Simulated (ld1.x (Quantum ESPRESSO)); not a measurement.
## Logarithmic derivatives: Be, PAW

```
Element                 : Be
Generator               : ld1.x (Quantum ESPRESSO) 7.5
Type                    : PAW
Functional              : PBE
Relativity              : non-relativistic
Frozen core             : [He]
Valence charge          : 2
Reference configuration : 2s2 2p0
Partial waves           : 2s (bound): rcut 1.70, rcutus 2.00 bohr; 2s channel at 1.05 Ry: rcut 1.70, rcutus 2.00 bohr; 2p (bound, empty): rcut 3.75, rcutus 4.20 bohr; 2p channel at 0.4 Ry: rcut 3.75, rcutus 4.20 bohr; 3d channel at -0.15 Ry: rcut 3.85, rcutus 4.65 bohr
Local potential         : all-electron potential smoothed inside 1.85 bohr (lloc = -2)
Core correction         : Bessel-smoothed model core inside 0.95 bohr
Augmentation charge     : PSQ, radius 1.25 bohr
```

The phase is arctan(r·u′/u) with u = r·R(r), unwrapped; energies in Ry, scanned from -2 to 5 Ry. A pole is an energy at which the radial function vanishes at the test radius. The pseudo phase is shifted by a multiple of π to meet the all-electron one at the reference energy, and phase errors are pseudo minus all-electron; the curves can meet again beyond the range given. Levels narrower than the energy grid can be missing from the lists of poles.

```json
{"channel": "s", "radius (bohr)": "5.05", "reference energy (Ry)": "-0.41", "poles, all-electron": "-0.36, 1.09, 3.38", "poles, pseudo": "-0.36, 1.09, 3.38", "unbroken range about the reference energy with phases within 0.05 rad": "below 4.6", "phase error 1 Ry above the reference energy (rad)": "-0.000"}
{"channel": "p", "radius (bohr)": "5.05", "reference energy (Ry)": "-0.15", "poles, all-electron": "-0.05, 1.19, 3.23", "poles, pseudo": "-0.05, 0.83, 2.81", "unbroken range about the reference energy with phases within 0.05 rad": "below 0.5", "phase error 1 Ry above the reference energy (rad)": "-0.206"}
{"channel": "d", "radius (bohr)": "5.05", "reference energy (Ry)": "-0.15", "poles, all-electron": "0.78, 2.47", "poles, pseudo": "4.23", "unbroken range about the reference energy with phases within 0.05 rad": "below 0.0", "phase error 1 Ry above the reference energy (rad)": "+1.160"}
```

The ghost test of this file was not conclusive. Its overlap operator is not positive definite in a basis up to 400 Ry (lowest eigenvalue p -0.05, d -0.06), so the file is unfit for use: the generalised eigenproblem breaks down once the basis is large enough, and its test numbers describe a broken file.

Phases in the p channel:

| E (Ry) | all-electron | pseudo |
| --- | --- | --- |
| -2.00 | 1.428 | 1.426 |
| -1.52 | 1.405 | 1.403 |
| -1.04 | 1.367 | 1.363 |
| -0.56 | 1.270 | 1.262 |
| -0.08 | -1.487 | -1.491 |
| 0.40 | -2.474 | -2.474 |
| 0.88 | -4.568 | -4.798 |
| 1.36 | -4.768 | -7.478 |
| 1.84 | -5.024 | -7.743 |
| 2.32 | -7.494 | -7.814 |
| 2.80 | -7.780 | -7.854 |
| 3.28 | -7.861 | -7.882 |
| 3.76 | -7.932 | -7.908 |
| 4.24 | -8.105 | -7.935 |
| 4.72 | -10.523 | -7.970 |

Time and hardware: the calculation behind this took 1.2 s on one thread (processor not recorded).
